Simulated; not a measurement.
Input (RI-MP2/def2-QZVPP):
A basis named .json is the Basis Set Exchange file of that set.

Input:
```yaml
crystal:
  periodic: [false, false, false]
  atoms:
    - {symbol: Ge, position_ang: [0.00040522, -0.00202303, 0.78345312]}
    - {symbol: Cl, position_ang: [1.18921371, 1.36574987, -0.73446121]}
    - {symbol: Cl, position_ang: [-1.18997648, -1.36194181, -0.74027408]}
basis:
  gaussian:
    orbitals: def2-QZVPP.json
    fitting: {mean_field: def2-universal-jkfit, correlation: def2-QZVPP-RIFIT.json}
total_charge: -1
magnetization: {spin_polarized: true, initial_magnetization: 1}
correlation: {method: mp2, electrons: outside_noble_gas}
```

Output:

```
Functional definition: HF
integrals: 0.27 GiB planned
522 factors; integrals over basis functions are off by at most 1.5e0 eV
632 factors; integrals over basis functions are off by at most 7.3e0 eV
mean field: 0.94 GiB planned
mean field evaluation 1: about -81486.1326 eV, gradient 1.1e1 eV
mean field evaluation 2: about -81486.7877 eV, gradient 6.4e0 eV
mean field evaluation 4: about -81486.9790 eV, gradient 9.1e-1 eV
mean field evaluation 8: about -81486.9936 eV, gradient 2.4e-6 eV
mean field -81486.99355288 eV, -2994.5917792001 hartree, gradient 2.4e-6 eV, S^2 0.772627; 0 other end points of the search recorded, 0 dependent functions left out
24 core orbitals not correlated
reference -81486.99355288 eV, -2994.5917792001 hartree; 10, 9 occupied and 195, 196 virtual orbitals, 632 factors
second order -14.08732744 eV of doubles, -0.00000000 eV of singles
Total energy: -81501.08088031 eV, -2995.1094789348 hartree
```
